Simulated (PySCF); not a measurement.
## Gas-phase XPS of `S[SiH2][CH2][GeH3]`, computed

Compound: CH8GeSSi.
Geometry (PBE0-D3(BJ)/def2-SVP, Å), atoms numbered from 1 in this order:
```
atom  x, y, z in Å
S1     3.1303   -0.4759   -0.3223
Si2    1.2365    0.5275   -0.1106
C3    -0.2074   -0.6623   -0.0179
Ge4   -1.9670    0.2062   -0.0501
H5     3.0679   -1.0888    0.8815
H6     1.2376    1.4059    1.0993
H7     1.1437    1.3759   -1.3345
H8    -0.1343   -1.2582    0.9068
H9    -0.1487   -1.3631   -0.8668
H10   -2.0969    1.1759    1.1400
H11   -2.1314    1.0001   -1.3599
H12   -3.0802   -0.8541    0.0411
```

Method used: delta-SCF UKS SCAN, pcX-2 on the ionised atom, pcseg-1 elsewhere, spin-free X2C (PySCF 2.14.0). Each binding energy is the total energy of the core-ionised species, with the hole localised on one atom, minus that of the ground state; both are solved self-consistently, so orbital relaxation is included.

Task: What binding energy does each computed site have?

Result: 
| atom(s) | environment | level | binding energy (eV) | 2p1/2 (eV) | count |
| --- | --- | --- | --- | --- | --- |
| Si2 | SiH2 silicon | Si 2p3/2 | 107.05 | 107.67 | 1 |
| C3 | sp3 carbon bound to silicon | C 1s | 290.12 | – | 1 |
| Si2 | SiH2 silicon | Si 1s | 1846.87 | – | 1 |
| S1 | sulfur bonded to Si and H | S 1s | 2476.99 | – | 1 |

Task: Which effective nuclear charge Zeff reproduces each element's mean 1s value in the hydrogen-like formula E = 13.606 eV × Zeff²?

Result: C (Z = 6): mean 290.1 eV, Zeff = 4.62, Z − Zeff = 1.38; Si (Z = 14): mean 1846.9 eV, Zeff = 11.65, Z − Zeff = 2.35; S (Z = 16): mean 2477.0 eV, Zeff = 13.49, Z − Zeff = 2.51. Means run over the listed sites, weighted by atom count.

Task: What is the longest wavelength that can ionise Si 2p3/2 of Si2 vertically?

Result: λ = hc/E = 12398.42 eV Å / 107.05 eV = 115.819 Å.

Not every level is listed. Spin–orbit and ligand-field terms were added within each 2p shell after the spin-free SCF. 2p1/2 minus 2p3/2 (ligand field included): Si 0.62 eV. No level of germanium is listed. Geometry: PBE0-D3(BJ)/def2-SVP, one conformer, isolated molecule.

Time and hardware: the PySCF run behind this (12 atoms in its input) needed 49 s of wall time on one thread of Arm Neoverse N1, with a peak memory of 0.5 GiB. The host was shared with other jobs, which can slow a run.
